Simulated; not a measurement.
Reactions of AlFH₂OZn (`[OH][Al]([F])[ZnH]`).

Calculated with an electronic-structure code (gas phase, PBE0-D4/def2-TZVP geometries, no zero-point term in ΔE). CBS: MP2 limit from def2 TZ/QZ plus the TZ coupled-cluster correction, frozen cores. DFT in def2-TZVPP. Scalar relativity is left out up to krypton. Each species was taken in one conformer, which may not be the lowest.

```csv
reaction,PBE0-D4 (eV),r2SCAN-D4 (eV),CCSD/CBS(def2) (eV),MP2/CBS(def2) (eV)
`[OH][Al]([F])[ZnH]` + `O[SiH2][SiH2]O[SiH3]` → `[OH][Al]([F])[O][SiH3]` + `O[SiH2][SiH2][ZnH]`,-0.51,-0.59,-0.52,-0.57
`[OH][Al]([F])[ZnH]` + `C=CC[SiH3]` → `[OH][Al]([F])[CH2][SiH3]` + `C=[CH][ZnH]`,0.10,-0.03,0.02,-0.10
`[OH][Al]([F])[ZnH]` + `O[SiH3]` → `[OH][Al]([F])[O][SiH3]` + `[ZnH2]`,-1.04,-1.22,-1.20,-1.25
`[OH][Al]([F])[ZnH]` + `CCC(C)F` → `C[CH2][Al]([OH])[F]` + `C[CH](F)[ZnH]`,0.75,0.66,0.75,0.64
```

(1) Give the CCSD(T)/CBS values in the same order. (Estimate.)

Largest T1 diagnostic: 0.016, for `[ZnH2]`.

Answers

(1) The program gave: -0.53, -0.01, -1.18, 0.72 eV.

Wall-clock times of runs on species here (3 to 14 atoms): PBE0-D4/def2-TZVPP single point (12 runs), 0.75 to 7 s each; CCSD(T)/def2-TZVPP single point (7 runs), 5.5 s to 6 min each. They ran on 2 to 4 threads of various AMD EPYC and Arm Neoverse processors (where recorded). Some hosts were shared, and the program was a development build.
